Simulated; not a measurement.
A set of 12 reactions (group exchange), with CCSD(T)/CBS values in kJ/mol:

```json
{"reaction": "`[O]=[Mo](=[O])([Cl])[Cl]` + `OC(Cl)Br` → `[O]=[Mo](=[O])([OH])[Cl]` + `ClC(Cl)Br`", "ΔE": "51.4"}
{"reaction": "`C[N](C)[GeH]` + `CC` → `C[CH2][GeH]` + `CNC`", "ΔE": "117.5"}
{"reaction": "`[AlH2][SiH2][SiH2][GaH2]` + `[CH3][SbH][OH]` → `[CH3][Sb]([OH])[GaH2]` + `[AlH2][SiH2][SiH3]`", "ΔE": "-21.0"}
{"reaction": "`B[N]([GeH3])C=C` + `N=CF` → `N=[C](F)[GeH3]` + `BNC=C`", "ΔE": "19.1"}
{"reaction": "`[CH3][SnH2][GaH2]` + `Cc1ccon1` → `Cc1cc(C)on1` + `[GaH2][SnH3]`", "ΔE": "4.2"}
{"reaction": "`[CH3][Al]([OH])[C](=N)Cl` + `[SiH3]Br` → `[CH3][Al]([OH])[SiH3]` + `N=C(Cl)Br`", "ΔE": "169.0"}
{"reaction": "`C=C(S)[SiH2]Cl` + `CC(=N)O` → `N=C(O)C[SiH2]Cl` + `C=CS`", "ΔE": "6.7"}
{"reaction": "`O[SiH](O)O` + `C#CCO` → `OC[Si](O)(O)O` + `C#C`", "ΔE": "-9.7"}
{"reaction": "`[BH2][AlH][O]C` + `[Cl][InH][Cl]` → `[CH3][In]([Cl])[Cl]` + `[BH2][AlH][OH]`", "ΔE": "-103.0"}
{"reaction": "`[NH2][Al]([NH2])[NH2]` + `OC(O)(F)Cl` → `[NH2][Al]([NH2])[Cl]` + `NC(O)(O)F`", "ΔE": "-137.0"}
{"reaction": "`BN([SiH3])[CH2][AlH2]` + `C#CSC` → `CSC#[C][AlH2]` + `BN(C)[SiH3]`", "ΔE": "-64.4"}
{"reaction": "`BB[SiH3]` + `ClC(Cl)I` → `BC(Cl)I` + `[SiH3]BCl`", "ΔE": "-207.5"}
```

Isolated molecules relaxed with PBE0-D4/def2-TZVP; ΔE leaves out vibrations. CBS: MP2 limit from def2 TZ/QZ plus the TZ coupled-cluster correction, frozen cores. This one scheme is used for every species. DFT in def2-TZVPP. B3LYP here is the variant with VWN-RPA as its local correlation; programs differ in this. Elements past krypton have def2 core potentials. For Br, Ga, Ge, I, In, Mo, Sb, Sn outer-core shells are correlated without core-valence functions, which leaves a few kJ/mol of doubt a bond. Scalar relativity is left out up to krypton. Each species was taken in one conformer, which may not be the lowest. Close contacts that the SMILES don't draw, and that count in the energies: H···Al 1.95 Å in `BN([SiH3])[CH2][AlH2]`; I···B 2.47 Å in `BC(Cl)I`.

Task: Give the mean, mean absolute and largest difference (level minus CCSD(T)/CBS, kJ/mol) for: PBE-D4, r2SCAN-D4, PBE0-D4, B3LYP-D4, ωB97X-V, ωB97M-V, r2SCAN, PBE0, B3LYP, HF/def2-TZVPP, MP2/def2-TZVPP, SCS-MP2/def2-TZVPP, CCSD(T)/def2-TZVPP, SCS-MP2/def2-QZVPP. (Estimate.)

Result: the program gave:
```tsv
level	mean	mean absolute	largest
PBE-D4	-0.8	7.8	-29.6
r2SCAN-D4	-0.2	5.9	-10.8
PBE0-D4	-1.3	6.1	-18.4
B3LYP-D4	0.3	5.5	13.5
ωB97X-V	-0.6	5.5	14.5
ωB97M-V	-0.7	3.8	10.2
r2SCAN	-0.4	6.2	-12.2
PBE0	-1.9	7.3	-18.7
B3LYP	-1.0	7.2	-15.9
HF/def2-TZVPP	-1.2	14.5	-25.5
MP2/def2-TZVPP	0.0	5.5	-14.6
SCS-MP2/def2-TZVPP	0.5	3.7	8.7
CCSD(T)/def2-TZVPP	-0.7	3.1	-6.7
SCS-MP2/def2-QZVPP	1.1	3.2	7.8
```

The largest T1 diagnostic in the set is 0.024, for `[O]=[Mo](=[O])([OH])[Cl]` (customary mark 0.02).

CCSD(T)/CBS is a level of theory with its own doubt, and the functionals carry their triple-zeta basis error, so these figures describe this set and don't rank the functionals.

Wall-clock times of runs on species here (4 to 14 atoms): PBE-D4/def2-TZVPP single point (48 runs), 0.4 to 9.5 s each on 2 to 4 threads, plus one NVIDIA H100 GPU for 3 of the runs; B3LYP-D4/def2-TZVPP single point (48 runs), 0.45 to 11 s each on 2 to 4 threads, plus one NVIDIA H100 GPU for 3 of the runs; B97M-V/def2-TZVPP single point (42 runs), 0.85 to 19 s each on 2 to 4 threads, plus one NVIDIA H100 GPU for one of the runs; MP2/def2-QZVPP single point (41 runs), 4.8 to 44 s each on 2 to 4 threads, plus one NVIDIA H100 GPU for 3 of the runs; CCSD(T)/def2-TZVPP single point (48 runs), 1.1 s to 17 min each on 2 to 4 threads, plus one NVIDIA H100 GPU for 4 of the runs; CCSD(T)/def2-QZVPP single point (7 runs), 5.5 s to 5.7 min each on 2 to 4 threads, plus one NVIDIA H100 GPU for 2 of the runs. They ran on various AMD EPYC, Arm Neoverse and Intel Xeon processors (where recorded). Some hosts and some GPUs were shared, and the program was a development build.
